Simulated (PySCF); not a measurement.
## Electron correlation in Eu⁵⁹⁺ (europium, charge +59)

[He] 2s2, closed-shell 1S. Computed with PySCF 2.14 in an uncontracted even-tempered set (15 s from 37 bohr⁻², ratio 2.5; 7 p from 56 bohr⁻², ratio 2.7; 5 d from 170 bohr⁻², ratio 2.7; 4 f from 250 bohr⁻², ratio 2.7), with the non-relativistic Hamiltonian (point nucleus). Frozen: nothing; 4 electrons correlated; the 7 highest virtual orbitals of each spin left out.

```
  level  correlation energy (mhartree)
   CCSD                        -802.48
    (T)                          -1.06
CCSD(T)                        -803.54
```

Diagnostics: T1 = 0.00039, D1 = 0.0008, largest double amplitude 0.135.

Task: Is a single reference adequate?

Result: Mostly. T1 lies below 0.03, but a double amplitude of this size points to a near-degeneracy that CCSD handles and MP2 describes poorly.

At this charge a non-relativistic calculation is a model, useful for the Z dependence of the correlation energy.
